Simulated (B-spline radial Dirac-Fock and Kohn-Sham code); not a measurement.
## The N7-O45O45 Auger spectrum of Cf³⁺

System: californium as Cf³⁺, [Rn] 5f9, inside a Watson sphere of charge -3 and radius 2.2 Å (a model of the Madelung potential; inside it an electron's potential energy is raised by 19.6 eV).

Calculated with an atomic code on a B-spline grid, using relaxed Dirac-Fock hole states (ΔSCF) with Breit and QED corrections and a finite nucleus. The two-hole levels come from diagonalising the Coulomb interaction among the jj configurations; intensities are independent-particle Coulomb rates. Kinetic energies are from the vacuum level. The model has no electron correlation. Open outer shells are spectators and are not coupled to the holes.

```
kinetic energy (eV)  J  leading jj holes (weight)  leading LS term (weight)
              198.8  0                O4O4 (0.98)                ¹S0 (0.55)
              204.7  2                O4O4 (0.99)                ³F2 (0.57)
              214.8  4                O4O5 (0.99)                ¹G4 (0.88)
              215.3  1                O4O5 (1.00)                ³P1 (1.00)
              216.3  2                O4O5 (0.99)                ³P2 (0.51)
              218.5  3                O4O5 (1.00)                ³F3 (1.00)
              224.1  0                O5O5 (0.98)                ³P0 (0.55)
              228.6  2                O5O5 (1.00)                ¹D2 (0.49)
              230.6  4                O5O5 (0.99)                ³F4 (0.88)
```

The intensity is shared as follows: 214.8 eV 51.3 %, 230.6 eV 20.8 %, 228.6 eV 8.8 %, 218.5 eV 6.7 %, 216.3 eV 4.4 %, 198.8 eV 3.7 %, 204.7 eV 3.0 %, 224.1 eV 1.4 %, 215.3 eV 0.1 %.

The strongest line, by its leading LS label ¹G4, lies at 214.8 eV. The mean weight of the leading component is 0.99 in jj and 0.72 in LS coupling, so jj labels describe these levels better.
